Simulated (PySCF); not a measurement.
B(H)3(HNMe2) (C₂H₁₀BN), SMILES B.CNC (of its parts, which are bonded in the computed structure), neutral, multiplicity 1. Atoms are numbered in the order given.

```xyz
14

B      1.5766    -0.1163     0.0000
H      2.0605     0.3631    -1.0281
H      1.5650    -1.3508     0.0000
H      2.0605     0.3631     1.0281
C     -0.7022    -0.0998    -1.2261
N      0.0012     0.3382     0.0000
C     -0.7022    -0.0998     1.2261
H     -1.7581     0.2416    -1.2328
H     -0.6658    -1.2045    -1.2676
H     -0.1639     0.2968    -2.1052
H      0.0242     1.3689     0.0000
H     -1.7581     0.2416     1.2328
H     -0.6658    -1.2045     1.2676
H     -0.1639     0.2968     2.1052
```
Charge 0, spin multiplicity 1.

Coordinates come from a PBE-D3(BJ)/def2-SVP optimisation. The isomer is the one that the SMILES or the coordinates give; other isomers of the formula were not compared.

All values below come from PBE/def2-TZVP (PySCF).

Atomic charges (e):

| atom | Löwdin | meta-Löwdin | Mulliken |
|---|---|---|---|
| B1 | -0.77 | -0.45 | -0.33 |
| H2 | 0.05 | -0.02 | -0.04 |
| H3 | 0.05 | -0.02 | -0.04 |
| H4 | 0.05 | -0.02 | -0.04 |
| C5 | -0.28 | -0.25 | -0.27 |
| N6 | 0.19 | -0.03 | -0.08 |
| C7 | -0.28 | -0.25 | -0.27 |
| H8 | 0.12 | 0.11 | 0.12 |
| H9 | 0.14 | 0.14 | 0.15 |
| H10 | 0.14 | 0.14 | 0.16 |
| H11 | 0.22 | 0.25 | 0.23 |
| H12 | 0.12 | 0.11 | 0.12 |
| H13 | 0.14 | 0.14 | 0.15 |
| H14 | 0.14 | 0.14 | 0.16 |

Computed Mayer and Wiberg (Löwdin basis) orders of the bonds:
```tsv
bond	Mayer	Wiberg
B1–H2	0.98	0.92
B1–H3	0.97	0.92
B1–H4	0.98	0.92
B1–N6	0.71	1.01
C5–N6	0.95	1.22
N6–C7	0.95	1.22
C5–H8	0.95	0.92
C5–H9	0.96	0.90
C5–H10	0.96	0.91
N6–H11	0.90	0.79
C7–H12	0.95	0.92
C7–H13	0.96	0.90
C7–H14	0.96	0.91
```
